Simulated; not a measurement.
Reaction (substitution at a C–C bond): `CC(N)(N)[CH2][GaH2]` + H₂S → `S[CH2][GaH2]` + `CC(N)N`

Calculated with an electronic-structure code (gas phase, PBE0-D4/def2-TZVP geometries, no zero-point term in ΔE). CCSD(T)/CBS is the MP2 limit (def2-TZVPP, def2-QZVPP) plus CCSD(T) − MP2 in def2-TZVPP, frozen cores. This one scheme is used for every species. DFT in def2-TZVPP. HSE06 is defined as in plane-wave codes. For Ga outer-core shells are correlated without core-valence functions, which leaves a few kJ/mol of doubt a bond. Scalar relativity is left out up to krypton. One conformer a species, not always the lowest. Close contacts that the SMILES don't draw, and that count in the energies: Ga···N 2.16 Å in `CC(N)(N)[CH2][GaH2]`; Ga···S 2.62 Å in `S[CH2][GaH2]`.

CCSD(T)/CBS gives +0.72 eV.

Question: Another level gave +0.57 eV. Which?
A. CAM-B3LYP/def2-TZVPP
B. r2SCANh-D4/def2-TZVPP
C. ωB97M-V/def2-TZVPP
D. HSE06/def2-TZVPP

Answer: D. HSE06 0.57, ωB97M-V 0.72, r2SCANh-D4 0.66, CAM-B3LYP 0.62 eV.

Largest T1 diagnostic among the species: 0.013.

Leaving LDA and LC-ωPBE aside and taking each functional with its dispersion term where it has one, the values, not all of them listed here, spread over 0.13 eV, from BLYP-D4 to ωB97X-V. LDA lies +0.27 eV from PBE without D4. At CCSD(T), def2-SVP lies +0.23 eV from the extrapolated value and def2-TZVPP +0.07 eV. The D4 term adds +0.16 eV with B3LYP and +0.09 eV with PBE0; it sums over pairs of atoms, weighted by their polarisabilities, and B3LYP, whose exchange is more repulsive, gets the larger term.

B3LYP here is the variant with VWN-RPA as its local correlation; programs differ in this.

CCSD(T)/CBS has its own doubt, a few kJ/mol and more with outer-core shells, so smaller differences from it don't rank the levels.

Wall-clock times of runs on species here (3 to 17 atoms): BLYP-D4/def2-TZVPP single point (4 runs), 0.2 to 3.4 s each on 2 threads, plus one NVIDIA H100 GPU for one of the runs; PBE0-D4/def2-TZVP vibrational analysis (3 runs), 2.9 s to 3.5 min each on 2 threads. They ran on various AMD EPYC, Arm Neoverse and Intel Xeon processors (where recorded). Some hosts and some GPUs were shared, and the program was a development build.
